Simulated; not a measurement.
Species: CuH, charge 0, multiplicity 3. 
Coordinates optimised at B3LYP-D3(BJ)/def2-TZVP:
```
Cu
H 1 1.5996
```
Charge 0, spin multiplicity 3. This triplet is an excited state: the ground state of CuH is a closed-shell singlet, whose electron affinity is smaller than the values below by the singlet-triplet gap.

Property: vertical electron affinity (to the doublet state of charge -1; a negative value means that the extra electron is unbound and the number depends on the basis; each state is the SCF solution reached for its spin; for the triplet T1 is 0.086), in eV. Frozen core in correlated methods unless marked; unrestricted references for open shells; no spin-orbit coupling. The frozen core is the preceding noble-gas configuration, with the filled d and f shells of earlier blocks. No relativistic terms. Only the aug- sets hold the full diffuse shells that anions need, so the other rows hang on the basis. Basis-set limits of correlation are two-point, X^-3; Hartree-Fock from the larger set. The bracket is a focal-point correction in the basis named.

| level | program | vertical electron affinity (eV) |
|---|---|---|
| CAM-B3LYP/def2-TZVPD | unnamed code | 2.78 |
| MP2/def2-TZVPPD | unnamed code | 3.88 |
| RI-MP2/def2-QZVPPD | unnamed code | 3.99 |
| SCS-MP2/def2-QZVPPD | unnamed code | 3.55 |
| CCSD(T)/def2-TZVPPD | unnamed code | 2.76 |
| RI-MP2/CBS(def2-TZVPPD,def2-QZVPPD)+[CCSD(T)-MP2]/def2-QZVPPD | unnamed code | 2.94 |
